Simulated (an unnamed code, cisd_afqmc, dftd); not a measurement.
System: SF$_{2}$, charge 0, singlet. SF2 (fluoro thiohypofluorite, SMILES FSF).
B3LYP-D3(BJ)/def2-TZVP minimum from the unnamed code:
```
S
F 1 1.6052
F 1 1.6052 2 98.75
```
Charge 0, spin multiplicity 1.

Wanted: enthalpy of formation at 298 K (by atomisation, with harmonic B3LYP-D3(BJ) thermal terms and the atoms' measured values of the G2/97 table; no spin-orbit terms), in kJ/mol. Radicals and triplets start from unrestricted determinants; spin-orbit coupling is neglected. Cores are frozen in correlated methods. Rows without X2C or -DK are non-relativistic. The Monte Carlo rows (phaseless AFQMC, CISD trial, step 0.005/hartree) carry one-sigma bars that omit the constraint's bias. Outlying blocks are dropped, and bars are widened where a walk drifts. Over all cases where full CI ran beside it in this data, AFQMC minus full CI had a median of +0.1 mEh and passed +0.4 mEh in a tenth of the cases. CBS(X,Y): correlation extrapolated as X^-3, Hartree-Fock from the larger set (Q,5: extrapolated as (X+1)exp(-9√X)). A bracket is a step between two methods taken in the basis named. Functionals run without relativity, which enters their misses. Double hybrids freeze cores in their MP2 part. '+ core + X2C': CCSD(T) terms for core correlation (cc-pwCVTZ, 1s frozen past Ne) and scalar relativity (cc-pVTZ-DK).

```json
[
 {"level": "HF/cc-pV(5+d)Z", "program": "unnamed code", "enthalpy of formation at 298 K (kJ/mol)": "107.3", "difference against the last row": "408.8"},
 {"level": "HF/CBS(cc-pV(Q+d)Z,cc-pV(5+d)Z)", "program": "unnamed code", "enthalpy of formation at 298 K (kJ/mol)": "107.0", "difference against the last row": "408.5"},
 {"level": "PBE-D3(BJ)/def2-TZVPD", "program": "unnamed code + dftd3", "enthalpy of formation at 298 K (kJ/mol)": "-365.1", "difference against the last row": "-63.6"},
 {"level": "B2PLYP/def2-TZVPD", "program": "unnamed code", "enthalpy of formation at 298 K (kJ/mol)": "-280.8", "difference against the last row": "20.7"},
 {"level": "CCSDT(Q)/cc-pV(D+d)Z", "program": "unnamed code", "enthalpy of formation at 298 K (kJ/mol)": "-128.7", "difference against the last row": "172.8"},
 {"level": "AFQMC/CISD/cc-pV(T+d)Z", "program": "cisd_afqmc", "enthalpy of formation at 298 K (kJ/mol)": "-244.0 ± 1.1", "difference against the last row": "57.5"},
 {"level": "CCSD(T)/CBS(cc-pV(Q+d)Z,cc-pV(5+d)Z) + [CCSDT(Q) - CCSD(T)]/cc-pV(D+d)Z + core + X2C", "program": "unnamed code", "enthalpy of formation at 298 K (kJ/mol)": "-303.8", "difference against the last row": "-2.3"},
 {"level": "CCSD(T)/CBS(cc-pV(Q+d)Z,cc-pV(5+d)Z) + [AFQMC/CISD - CCSD(T)]/cc-pV(T+d)Z + core + X2C", "program": "unnamed code + cisd_afqmc", "enthalpy of formation at 298 K (kJ/mol)": "-303.1 ± 1.1", "difference against the last row": "-1.6"},
 {"level": "CCSD(T)/CBS(cc-pV(Q+d)Z,cc-pV(5+d)Z) + [CCSDT(Q) - CCSD(T)]/cc-pV(T+d)Z + core + X2C", "program": "unnamed code", "enthalpy of formation at 298 K (kJ/mol)": "-301.5", "difference against the last row": "0.0"}
]
```
